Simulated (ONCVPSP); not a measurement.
**plutonium, ONCV: configuration errors across variants**

| Item | Value |
| --- | --- |
| Element | Pu (Z = 94) |
| Generator | ONCVPSP 4.0.1 |
| Type | optimised norm-conserving Vanderbilt (ONCV) |
| Functional | LDA (Perdew-Zunger) |
| Relativity | scalar-relativistic |
| Frozen core | [Xe] 4f14 5d10 6s2 |
| Valence charge | 14 |
| Reference configuration | 5f6 6p6 7s2 |
| Partial waves | 7s: rc 3.45 bohr, ncon 3, nbas 6, qcut 1.7 1/bohr, 2 projectors, debl 2.7 Ha; 6p: rc 1.95 bohr, ncon 3, nbas 6, qcut 3.6 1/bohr, 1 projector; d scattering state at 0.38 Ha: rc 3.55 bohr, ncon 3, nbas 6, qcut 3.1 1/bohr, 3 projectors, debl 3.3 Ha; 5f: rc 1.25 bohr, ncon 4, nbas 8, qcut 8.5 1/bohr, 2 projectors, debl 3.7 Ha |
| Local potential | polynomial inside 1.00 bohr (lpopt 5, dvloc0 1 Ha) |
| Core correction | Teter function, fcfact 4.5, rcfact 1.65 |

In the d channel the program set the typed energies aside and used -0.055, 3.245, 6.545 Ha.

All-electron excitation energies from the reference (eV): (1) 5f6 6p6 7s1 6.577; (2) 5f6 6p6 7s0 18.560; (3) 5f6 6p5 7s2 27.078.

1 further variants failed, have other tests or too few solved ones, and are left out.

A true bound ghost makes a file unfit for plane-wave use even where its test errors are small: the radial tests pick states by their node count and pass the ghost by.

Errors AE − PS in meV (a dash: test not solved or not reliable):

```csv
change,(1),(2),(3),bound ghosts,GHOST(+) flags above zero
base,-9.6,-50,-73,"s, p, d, f",s
"all radii but the core radius scaled by about 0.85 (s 2.94, p 1.66, d 3.02, f 1.06 bohr); local potential polynomial inside 0.86 bohr (lpopt 5, dvloc0 1 Ha)",-9.4,-45,-84,"s, p","s, d, f"
"all radii but the core radius scaled by about 0.92 (s 3.16, p 1.78, d 3.26, f 1.14 bohr); local potential polynomial inside 0.92 bohr (lpopt 5, dvloc0 1 Ha)",-9.0,-44,-80,"s, p","s, d, f"
"all radii but the core radius scaled by about 1.12 (s 3.86, p 2.18, d 3.98, f 1.40 bohr); local potential polynomial inside 1.12 bohr (lpopt 5, dvloc0 1 Ha)",-9.0,-83,-7.5,"s, p","s, d"
"all radii but the core radius scaled by about 1.17 (s 4.04, p 2.28, d 4.16, f 1.46 bohr); local potential polynomial inside 1.18 bohr (lpopt 5, dvloc0 1 Ha)",-60,-89,-346,"s, p",d
"all radii but the core radius scaled by about 1.25 (s 4.30, p 2.42, d 4.42, f 1.56 bohr); local potential polynomial inside 1.24 bohr (lpopt 5, dvloc0 1 Ha)",-59,-124,-278,"s, p",d
"all radii but the core radius scaled by about 1.31 (s 4.50, p 2.54, d 4.64, f 1.64 bohr); local potential polynomial inside 1.30 bohr (lpopt 5, dvloc0 1 Ha)",–,–,–,"s, p","s, d"
```

Question: Give the same row for: all radii but the core radius scaled by about 1.07 (s 3.68, p 2.08, d 3.80, f 1.34 bohr); local potential polynomial inside 1.06 bohr (lpopt 5, dvloc0 1 Ha).

Answer: -16, -63, -105; bound ghosts: s, p, d; GHOST(+) flags above zero: d.

Cost: 8 timed runs behind this needed 4.3 to 6 s of wall time each (median 5.2 s), on one thread (processor not recorded).
